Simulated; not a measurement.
Neutral rutherfordium inside a hard spherical wall (all orbitals vanish at R), configuration held at [Rn] 5f14 6d2 7s2 and not refilled when levels cross. All-electron calculation, scalar-relativistic Kohn-Sham, PBEsol, spin-unpolarised, spherical densities, finite nucleus; Fermi nuclear charge, rms radius 5.95 fm (estimated from 0.836 A^(1/3) + 0.57 fm). Program: a radial shooting solver on a logarithmic mesh with Libxc functionals. Eigenvalues in eV, with the zero of energy where the potential of the charges vanishes at infinity; a dash marks a level that is unbound or too diffuse for the functional's potential to be trusted. A positive occupied level is held by the wall or, in an anion where self-interaction has pushed it up, behind a barrier. The pressure on the wall is -dE/dV.

| R (bohr) | E (hartree) | kinetic (hartree) | e(6p) | e(5f) | e(7s) | e(6d) | e(7p, empty) | e(7d, empty) | pressure (GPa) |
|---|---|---|---|---|---|---|---|---|---|
| free | -38452.1707 | 48084.753 | -33.460 | -17.482 | -5.860 | -2.174 | -1.151 | - | 0 |
| 15 | -38452.1707 | 48084.753 | -33.457 | -17.479 | -5.858 | -2.172 | -1.139 | 1.279 | 0.000106 |
| 7 | -38452.1467 | 48084.916 | -32.473 | -16.468 | -5.100 | -1.298 | 0.646 | 8.291 | 1.23 |
| 4 | -38451.4366 | 48088.140 | -25.471 | -8.921 | 5.023 | 6.729 | 18.459 | 40.993 | 138 |
| 3.5 | -38450.7222 | 48091.209 | -21.850 | -4.838 | 12.976 | 11.818 | 31.136 | 59.978 | 397 |
| 3 | -38449.0368 | 48098.443 | -15.314 | 2.449 | 29.279 | 21.395 | 55.303 | 93.282 | 1350 |
| 2.5 | -38444.4297 | 48117.646 | -1.280 | 17.022 | 66.601 | 41.931 | 106.02 | 158.00 | 5700 |
| 1.5 | -38365.9076 | 48402.287 | 165.39 | 137.78 | 464.12 | 263.77 | 577.50 | 691.36 | 268000 |

Time and hardware: 8 timed runs behind this took 0.14 to 0.18 s of wall time each (median 0.15 s), on one thread (processor not recorded).
